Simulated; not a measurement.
Reactions of CH₅PSSi (`P[SiH]1CS1`).

Isolated molecules relaxed with PBE0-D4/def2-TZVP; ΔE leaves out vibrations. CBS: MP2 limit from def2 TZ/QZ plus the TZ coupled-cluster correction, frozen cores. This one scheme is used for every species. Functionals use def2-TZVPP. B3LYP here is the variant with VWN-RPA as its local correlation; programs differ in this. Elements past krypton have def2 core potentials. For Ga, I, Sb outer-core shells are correlated without core-valence functions, which leaves a few kJ/mol of doubt a bond. Scalar relativity is left out up to krypton. One conformer a species, not always the lowest.

| reaction | revPBE-D4 (eV) | HF/CBS(def2) (eV) | r2SCAN-D4 (eV) | B3LYP-D4 (eV) |
| --- | --- | --- | --- | --- |
| `P[SiH]1CS1` + `O[SiH3]` → `[SiH3]OP` + `C1[SiH2]S1` | 0.55 | 0.10 | 0.49 | 0.37 |
| `P[SiH]1CS1` + `O[SiH2]O` → `O[SiH2]OP` + `C1[SiH2]S1` | 0.57 | 0.13 | 0.50 | 0.39 |
| `P[SiH]1CS1` + `[SiH3]I` → `I[SiH]1CS1` + `[SiH3]P` | 0.00 | 0.06 | 0.01 | 0.02 |
| `P[SiH]1CS1` + `COB(F)F` → `FB(F)OP` + `C[SiH]1CS1` | -0.35 | -0.63 | -0.44 | -0.48 |
| `P[SiH]1CS1` + `CN1C[SiH2]1` → `PN1C[SiH2]1` + `C[SiH]1CS1` | -0.32 | -0.63 | -0.41 | -0.46 |
| `P[SiH]1CS1` + `N#C[SiH3]` → `N#C[SiH2]P` + `C1[SiH2]S1` | 0.07 | 0.04 | 0.07 | 0.07 |
| `P[SiH]1CS1` + H₂O → `O[SiH]1CS1` + PH₃ | -0.59 | -1.06 | -0.77 | -0.80 |
| `P[SiH]1CS1` + `C#[C][GaH2]` → `C#C[SiH]1CS1` + `[PH2][GaH2]` | -0.21 | -0.21 | -0.24 | -0.24 |
| `P[SiH]1CS1` + `[OH][SbH2]` → `P[O][SbH2]` + `C1[SiH2]S1` | 0.52 | 0.11 | 0.46 | 0.35 |
| `P[SiH]1CS1` + `O[SiH](F)[SiH3]` → `F[SiH]([SiH3])P` + `O[SiH]1CS1` | 0.09 | 0.10 | 0.08 | 0.09 |

Problem. Give the CCSD(T)/CBS values in the same order. (Estimate.)

Solution. The calculation gave: 0.42, 0.44, 0.02, -0.49, -0.47, 0.07, -0.75, -0.19, 0.38, 0.10 eV.

Largest T1 diagnostic: 0.015, for `P[O][SbH2]`.

Wall-clock times of runs on species here (3 to 11 atoms): revPBE-D4/def2-TZVPP single point (26 runs), 0.2 to 11 s each; PBE0-D4/def2-TZVPP single point (26 runs), 0.2 to 16 s each; PBE0-D4/def2-TZVP relaxation (26 runs), 0.8 s to 7.6 min each; PBE0-D4/def2-TZVP vibrational analysis (26 runs), 0.8 s to 11 min each. They ran on 2 to 4 threads of various AMD EPYC, Arm Neoverse and Intel Xeon processors (where recorded). Some hosts were shared, so the times are rough. The program was a development build.
